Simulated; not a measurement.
Method: all-electron SC-NEVPT2@CASSCF(6e,6o)/aug-cc-pVTZ // PBE0-D3(BJ)/def2-TZVPD run with an electronic-structure code.

Input:
```yaml
crystal:
  periodic: [false, false, false]
  atoms:
    - { symbol: C, position_ang: [2.391742, 0.175777, -0.594866] }
    - { symbol: N, position_ang: [1.353487, -0.086478, -0.117534] }
    - { symbol: B, position_ang: [0.116446, -0.492167, 0.596096] }
    - { symbol: N, position_ang: [-0.99693, 0.006828, -0.128766] }
    - { symbol: H, position_ang: [-0.928792, 0.549885, -0.988599] }
    - { symbol: H, position_ang: [-1.935957, -0.153849, 0.178923] }
basis:
  gaussian: { orbitals: aug-cc-pVTZ }
correlation:
  method: sc_nevpt2
  active_space: { window: { electrons: 6, orbitals: 6 } }
total_charge: -1
```

Output:

```
Functional definition: HF
1340 factors; integrals over basis functions are off by at most 7.7e-4 eV
mean field evaluation 1: about -4696.1062 eV, gradient 2.4e1 eV
mean field evaluation 2: about -4696.1102 eV, gradient 2.4e1 eV
mean field evaluation 4: about -4698.0490 eV, gradient 4.7e0 eV
mean field evaluation 8: about -4698.1228 eV, gradient 1.3e-1 eV
mean field -4698.12312648 eV, -172.6528403959 hartree, gradient 1.8e-6 eV, S^2 0.000000; 0 other end points of the search recorded, 0 dependent functions left out
reference -4698.12312648 eV, -172.6528403959 hartree; 14, 14 occupied and 216, 216 virtual orbitals, 1340 factors
state -4700.98488928 eV, -172.7580082392 hartree
state -4700.98488928 eV, -172.7580082392 hartree; corrected -4715.33522854 eV, -173.2853734799 hartree
Total energy: -4715.33522854 eV, -173.2853734799 hartree
```
